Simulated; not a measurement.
# Cost against result

Saddle point of CH8AlNO, closed shell (CH₆AlN ([CH3][AlH][NH2]) + H₂O → CH₆AlNO ([CH3][Al]([NH2])[OH]) + H₂; bonds formed: H2–H5; dative contacts that become bonds: Al1–O6; bonds broken: Al1–H2, H5–O6), PBE0-D4/def2-TZVP structure:

| atom | x (Å) | y (Å) | z (Å) |
| --- | --- | --- | --- |
| Al1 | -0.0773 | 0.0277 | -0.2800 |
| H2 | 1.2050 | 0.1480 | -1.5105 |
| C3 | 0.4990 | -1.0014 | 1.2708 |
| N4 | -1.7074 | -0.1496 | -0.9523 |
| H5 | 1.1480 | 1.1364 | -1.0445 |
| O6 | 0.5112 | 1.8142 | -0.2957 |
| H7 | 1.5771 | -0.9250 | 1.4409 |
| H8 | -0.0018 | -0.6599 | 2.1831 |
| H9 | 0.2663 | -2.0649 | 1.1601 |
| H10 | -2.3390 | -0.8922 | -0.7025 |
| H11 | -2.0920 | 0.3888 | -1.7105 |
| H12 | 1.0108 | 2.1780 | 0.4411 |

Barriers are electronic and count from the start structure reached by relaxing down the imaginary mode.

Basis: as named in each row; cores frozen in the correlated methods. B3LYP uses VWN-RPA correlation. Extrapolation: Hartree–Fock as exp(−7.88 √X), correlation as X^−2.97.

Times are rough, for one single point on 4 threads of a shared host (Arm Neoverse N1).

The estimate by CCSD(T) at an estimated basis limit (MP2 extrapolated from triple and quadruple zeta, plus CCSD(T) − MP2 in triple zeta) is 14.46 kcal/mol.

| method | basis | time (s) | barrier (kcal/mol) | method less estimate |
| --- | --- | --- | --- | --- |
| HF | STO-3G | under 1 | 40.58 | 26.11 |
| PBE-D4 | STO-3G | under 1 | 12.27 | -2.19 |
| SPW92 | def2-SVP | under 1 | 5.06 | -9.41 |
| B3LYP-D4 | 6-31G | 1 | 17.47 | 3.01 |
| PBE-D4 | def2-SVP | 1 | 8.64 | -5.83 |
| PBE0-D4 | def2-SVP | 1 | 12.24 | -2.23 |
| SPW92 | def2-TZVPP | 2 | 5.11 | -9.36 |
| PBE-D4 | def2-TZVPP | 3 | 8.53 | -5.93 |
| BLYP-D4 | def2-TZVPP | 3 | 10.03 | -4.43 |
| B3LYP-D4 | def2-TZVPP | 4 | 12.25 | -2.22 |
| BHLYP-D4 | def2-TZVPP | 4 | 15.91 | 1.45 |
| PBE0-D4 | def2-TZVPP | 4 | 11.58 | -2.88 |
| CAM-B3LYP-D4 | def2-TZVPP | 4 | 12.95 | -1.51 |
| CCSD(T) | def2-SVP | 6 | 16.93 | 2.47 |
| r2SCAN-D4 | def2-TZVPP | 6 | 9.64 | -4.83 |
| wB97M-V | def2-SVP | 6 | 14.13 | -0.33 |
| r2SCAN0-D4 | def2-TZVPP | 6 | 12.16 | -2.31 |
| PBE-QIDH | def2-TZVPP | 7 | 13.59 | -0.87 |
| B2PLYP | def2-TZVPP | 8 | 13.09 | -1.37 |
| RPA on PBE | def2-TZVPP | 8 | 14.59 | 0.13 |
| wB97X-V | def2-TZVPP | 11 | 13.95 | -0.52 |
| B97M-V | def2-TZVPP | 12 | 13.73 | -0.73 |
| wB97M-V | def2-TZVPP | 12 | 13.94 | -0.52 |
| MP2 | def2-QZVPP | 29 | 13.11 | -1.36 |
| CCSD(T) | def2-TZVPP | 160 | 14.77 | 0.30 |

All methods are single points on the PBE0-D4 structures.

No T1 diagnostic of these runs exceeds 0.012.

The step is the kind of ligand exchange by which a precursor binds to a hydroxyl group, or is hydrolysed, in atomic layer deposition of oxides.

Labels in which every atom is bracketed show which atoms are joined, not bond orders.
